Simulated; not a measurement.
Reactions of C2H9FSi2 (`CC(F)[SiH2][SiH3]`).

Isolated molecules relaxed with PBE0-D4/def2-TZVP; ΔE leaves out vibrations. CCSD(T)/CBS adds triple-zeta CCSD(T) − MP2 to the extrapolated MP2 energy (def2 sets, frozen cores). This one scheme is used for every species. Elements past krypton have def2 core potentials. For Se, Te outer-core shells are correlated without core-valence functions, which leaves a few kJ/mol of doubt a bond. Scalar relativity is left out up to krypton. One conformer a species, not always the lowest.

```json
{"reaction": "`CC(F)[SiH2][SiH3]` + `C[NH][AlH][OH]` → `C[NH][AlH][O][SiH3]` + `CC(F)[SiH3]`", "HF/CBS(def2) (kJ/mol)": "-145", "CCSD(T)/CBS(def2) (kJ/mol)": "-110"}
{"reaction": "`CC(F)[SiH2][SiH3]` + H–F → `CC(F)[SiH2]F` + SiH₄", "HF/CBS(def2) (kJ/mol)": "-166", "CCSD(T)/CBS(def2) (kJ/mol)": "-127"}
{"reaction": "`CC(F)[SiH2][SiH3]` + `N=C(N)[SeH]` → `N=C(N)[Se][SiH3]` + `CC(F)[SiH3]`", "HF/CBS(def2) (kJ/mol)": "-64", "CCSD(T)/CBS(def2) (kJ/mol)": "-61"}
{"reaction": "`CC(F)[SiH2][SiH3]` + `O=CO` → `O=CO[SiH2][SiH3]` + `CCF`", "HF/CBS(def2) (kJ/mol)": "-120", "CCSD(T)/CBS(def2) (kJ/mol)": "-101"}
{"reaction": "`CC(F)[SiH2][SiH3]` + `N[SiH](F)S` → `N[Si](F)([SiH3])S` + `CC(F)[SiH3]`", "HF/CBS(def2) (kJ/mol)": "12", "CCSD(T)/CBS(def2) (kJ/mol)": "10"}
{"reaction": "`CC(F)[SiH2][SiH3]` + `OC(O)(O)F` → `OC(O)(F)O[SiH3]` + `CC(F)[SiH3]`", "HF/CBS(def2) (kJ/mol)": "-109", "CCSD(T)/CBS(def2) (kJ/mol)": "-83"}
{"reaction": "`CC(F)[SiH2][SiH3]` + `NCF` → `FCN[SiH2][SiH3]` + `CCF`", "HF/CBS(def2) (kJ/mol)": "-73", "CCSD(T)/CBS(def2) (kJ/mol)": "-60"}
{"reaction": "`CC(F)[SiH2][SiH3]` + `COB(C)F` → `CCOB(C)F` + `FC[SiH2][SiH3]`", "HF/CBS(def2) (kJ/mol)": "-11", "CCSD(T)/CBS(def2) (kJ/mol)": "-5"}
{"reaction": "`CC(F)[SiH2][SiH3]` + HCl → `[SiH3][SiH2]Cl` + `CCF`", "HF/CBS(def2) (kJ/mol)": "-137", "CCSD(T)/CBS(def2) (kJ/mol)": "-115"}
{"reaction": "`CC(F)[SiH2][SiH3]` + H₂Te → `CC(F)[TeH]` + `[SiH3][SiH3]`", "HF/CBS(def2) (kJ/mol)": "24", "CCSD(T)/CBS(def2) (kJ/mol)": "17"}
```

Largest T1 diagnostic: 0.016, for `O=CO`.

Wall-clock times of runs on species here (2 to 14 atoms): PBE0-D4/def2-TZVP relaxation (26 runs), 0.65 s to 3.5 min each on 2 to 4 threads, plus one NVIDIA H100 GPU for one of the runs; PBE0-D4/def2-TZVP vibrational analysis (17 runs), 1.2 s to 3.2 min each on 2 to 4 threads. They ran on various AMD EPYC, Arm Neoverse and Intel Xeon processors (where recorded). Some hosts and some GPUs were shared, so the times are rough. The program was a development build.
